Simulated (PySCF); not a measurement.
Excitations are Tamm–Dancoff values on a coarser integration grid. The basis has no diffuse functions, so Rydberg states are missing or too high.

# CH₅NSi₂ (charge 0, multiplicity 1)

The numbers are results of B3LYP-D3(BJ)/def2-TZVP in PySCF, not measurements. In this run the bonds changed from the drawn structure N[Si]1=C[SiH2]1.

| Property | Value |
|---|---|
| HOMO | -5.73 eV |
| dipole moment | 2.51 D |
| LUMO | -2.08 eV |
| HOMO–LUMO gap | 3.65 eV |
| S1 excitation (TDA) | 2.96 eV |
| S1 oscillator strength | 0.050 |
| brightest of the four lowest singlets (TDA) | 4.68 eV |
| T1 excitation (TDA) | 2.12 eV |
| S1–T1 gap (TDA) | 0.84 eV |
| vertical ionisation energy (Delta-SCF) | 7.82 eV |
| total energy | -18365.44 eV |
| cost | around 50 core-seconds (rough) |

```xyz
9

N      1.4610     0.6764    -0.9510
Si     0.5343     1.6849     0.0915
C     -0.9574     0.6023     0.3896
Si    -0.9302    -1.0810     0.6977
H      1.1598    -0.1894    -1.3765
H      2.3861     0.9442    -1.2494
H     -1.8809     1.1177     0.6464
H      0.2896    -1.8890     0.5177
H     -2.0622    -1.8660     1.2340
```
Charge 0, spin multiplicity 1.
